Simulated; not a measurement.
One change: `C[O][SnH]([OH])[Br]` becomes `C[O][SnH2][Br]`.

PBE0-D4/def2-TZVP geometries, multiplicity 1. Each molecule was computed in one conformer, which needn't be the lowest.

Elements past krypton have def2 core potentials. Scalar relativity is left out up to krypton.

| property | `C[O][SnH]([OH])[Br]` |
| --- | --- |
| HOMO energy (PBE0/def2-TZVPP) / eV | -8.14 |
| HOMO–LUMO gap (ωB97M-V/def2-TZVPP) / eV | 11.02 |
| size of the dipole moment (B3LYP/def2-TZVPP) / D | 1.38 |
| HOMO energy (ωB97M-V/def2-TZVPP) / eV | -10.53 |
| size of the dipole moment (PBE/def2-TZVPP) / D | 1.29 |
| LUMO energy (PBE0/def2-TZVPP) / eV | -1.46 |

Question: Give the same properties after the change, and the shifts. (An estimate is asked.)

Answer: the program gave:
| property | `C[O][SnH2][Br]` | shift |
| --- | --- | --- |
| HOMO energy (PBE0/def2-TZVPP) / eV | -7.96 | 0.18 |
| HOMO–LUMO gap (ωB97M-V/def2-TZVPP) / eV | 11.12 | 0.10 |
| size of the dipole moment (B3LYP/def2-TZVPP) / D | 1.79 | 0.41 |
| HOMO energy (ωB97M-V/def2-TZVPP) / eV | -10.34 | 0.19 |
| size of the dipole moment (PBE/def2-TZVPP) / D | 1.71 | 0.42 |
| LUMO energy (PBE0/def2-TZVPP) / eV | -1.05 | 0.41 |

With PBE0 the HOMO rises by 0.18 eV and the LUMO rises by 0.41 eV, so the gap widens by about 0.23 eV. PBE moves the HOMO by 0.14 eV and ωB97M-V by 0.19 eV. Dipoles are sizes alone; their direction can turn.

B3LYP here is the variant with VWN-RPA as its local correlation; programs differ in this.

Spin–orbit coupling is left out; it splits and shifts lone-pair levels of the heavy atoms by tenths of an eV.

Positive LUMOs are unbound, so they and the gaps depend on the basis.

Wall times of runs on species here (9 to 10 atoms): PBE0-D4/def2-TZVPP single point (2 runs), 3.2 to 7 s each on 2 to 4 threads; B97M-V/def2-TZVPP single point, 10 s on 4 threads; PBE0-D4/def2-TZVP relaxation (2 runs), 37 to 50 s each on 2 to 4 threads, plus one NVIDIA H100 GPU for one of the runs; PBE0-D4/def2-TZVP vibrational analysis, 2.5 min on 4 threads. They ran on AMD EPYC 7R13 or Arm Neoverse V1. The hosts and some GPUs were shared with other jobs. The program was a development build.
